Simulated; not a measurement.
(1) Predict a relaxed structure of [Co(NCO)Cl5]3- (CoCNCl5O³⁻), charge -3, singlet, at PBE-D4/def2-SVP.

## Answers

(1) 
Cartesian coordinates in Å:
```
Co 0.013 -0.723 -0.308
N -0.021 1.033 0.443
C -0.039 2.129 0.907
O -0.059 3.272 1.392
Cl 0.055 -2.896 -1.238
Cl 2.300 -0.415 -0.870
Cl -2.275 -0.992 0.271
Cl -0.626 0.186 -2.407
Cl 0.651 -1.593 1.808
```
Point group C4v (tolerance 0.1 Å). The metal has 6 neighbours: N 1.91 Å, Cl 2.36 Å, Cl 2.37 Å, Cl 2.38 Å, Cl 2.37 Å, Cl 2.38 Å. This is one stationary point.

A multiply charged anion in the gas phase is held together partly by the finite basis. Removing one electron lowers the energy by 2.80 eV at PBE0-D4/def2-TZVPD, so it isn't bound. The restricted singlet is unstable towards broken spin symmetry at other levels; at PBE-D4/def2-SVP this wasn't settled. The highest occupied level of the charge -3 singlet lies above zero (up to 7.63 eV). By energy differences it is unbound by 2.80 eV (vertical, against the charge -2 doublet, at PBE0-D4/def2-TZVPD) and held by the finite basis. At PBE0-D4/def2-TZVPD a quintet of charge -3 lies 0.36 eV below the restricted singlet, each at its own geometry.

Timing: the PBE-D4/def2-SVP relaxation behind this (9 atoms in its input) needed 26 s (wall time) on 6 threads of Intel Xeon at 2.5 GHz. The command was `dft run in.yaml --threads 6 --pin off --events-out ev --progress --plain --max-ram 7833MiB`. The host was shared, so the time is rough. The program was a development build.
